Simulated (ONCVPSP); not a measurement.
# Logarithmic derivatives: lawrencium (Lr), ONCV

Lr (Z = 103), optimised norm-conserving Vanderbilt (ONCV), made with ONCVPSP 4.0.1 (LDA (Perdew-Wang 92), fully relativistic). Core [Xe] 4f14 5d10, reference 5f14 6s2 6p6 7s2 7p0.5 (charge +0.5). Waves: 6s+7s: rc 1.95 bohr, ncon 3, nbas 7, qcut 8.1 1/bohr, 2 projectors; 6p+7p: rc 2.40 bohr, ncon 4, nbas 8, qcut 5.2 1/bohr, 2 projectors; d scattering state at 0.39 Ha: rc 2.50 bohr, ncon 5, nbas 8, qcut 4.3 1/bohr, 3 projectors, debl 2.3 Ha; 5f: rc 1.30 bohr, ncon 3, nbas 7, qcut 12.2 1/bohr, 2 projectors, debl 4 Ha. Local part: polynomial inside 1.05 bohr (lpopt 3, dvloc0 0 Ha). Core correction: polynomial model core, fcfact 0.45.

Open shells are filled in proportion to 2j + 1.

In the d channel the program set the typed energies aside and used 0.050, 2.350, 4.650 Ha (j = l + 1/2; the other j can differ).

The phase is arctan(r·R′/R) of the radial function R(r), unwrapped; energies in Ha, scanned from -4 to 5 Ha. A pole is an energy at which the radial function vanishes at the test radius. The pseudo phase is shifted by a multiple of π to meet the all-electron one at the reference energy, and phase errors are pseudo minus all-electron; the curves can meet again beyond the range given. Levels narrower than the energy grid can be missing from the lists of poles. Where the grid stepped over a known ghost or core level, its pole and its step of π were put in at the level’s energy.

```tsv
channel	radius (bohr)	reference energy (Ha)	poles, all-electron	poles, pseudo	unbroken range about the reference energy with phases within 0.05 rad	phase error 1 Ha above the reference energy (rad)
s	1.99	-0.34	-2.54, 4.47	-3.04, -2.54, 4.42	above -3.0	-0.000
p3/2	2.43	-0.13	-0.88, 3.58	-0.88, 0.98, 3.66	below 0.7	-0.155
p1/2	2.43	-0.18	-1.73, 2.57	-1.73, 2.42, 3.82	below 2.9	-0.002
d5/2	2.54	0.05	0.56, 4.77	0.56, 4.77	the whole range	-0.000
d3/2	2.54	0.05	0.43, 4.54	0.43, 4.54	the whole range	-0.000
f7/2	1.32	-0.57	0.64	0.64	the whole range	+0.000
f5/2	1.32	-0.67	0.45	0.45	the whole range	+0.000
```

Note: ghosts flagged at negative energy: s at -82.6 eV; GHOST(+) flagged for p3/2 at 26.4 eV, p1/2 at 97.7 eV, d5/2 at 261.9 eV, d3/2 at 292.6 eV. A true bound ghost makes a file unfit for plane-wave use.

Phases in the d5/2 channel:

| E (Ha) | all-electron | pseudo |
| --- | --- | --- |
| -3.98 | 1.400 | 1.400 |
| -3.74 | 1.393 | 1.393 |
| -3.50 | 1.385 | 1.385 |
| -3.26 | 1.376 | 1.376 |
| -3.02 | 1.365 | 1.365 |
| -2.78 | 1.353 | 1.353 |
| -2.54 | 1.339 | 1.339 |
| -2.30 | 1.321 | 1.321 |
| -2.06 | 1.299 | 1.299 |
| -1.82 | 1.270 | 1.270 |
| -1.58 | 1.230 | 1.230 |
| -1.34 | 1.173 | 1.173 |
| -1.10 | 1.081 | 1.081 |
| -0.86 | 0.907 | 0.907 |
| -0.62 | 0.499 | 0.499 |
| -0.38 | -0.404 | -0.404 |
| -0.14 | -1.080 | -1.080 |
| 0.10 | -1.352 | -1.352 |
| 0.34 | -1.488 | -1.488 |
| 0.58 | -1.577 | -1.577 |
| 0.82 | -1.648 | -1.648 |
| 1.06 | -1.717 | -1.717 |
| 1.30 | -1.800 | -1.800 |
| 1.54 | -1.920 | -1.920 |
| 1.78 | -2.142 | -2.142 |
| 2.02 | -2.678 | -2.678 |
| 2.26 | -3.622 | -3.621 |
| 2.50 | -4.147 | -4.147 |
| 2.74 | -4.361 | -4.361 |
| 2.98 | -4.470 | -4.470 |
| 3.22 | -4.537 | -4.537 |
| 3.46 | -4.582 | -4.582 |
| 3.70 | -4.617 | -4.617 |
| 3.94 | -4.644 | -4.644 |
| 4.18 | -4.667 | -4.667 |
| 4.42 | -4.686 | -4.686 |
| 4.66 | -4.705 | -4.705 |
| 4.90 | -4.722 | -4.722 |

Run time: the ONCVPSP run behind this took 16 s (wall time) on one thread (processor not recorded).
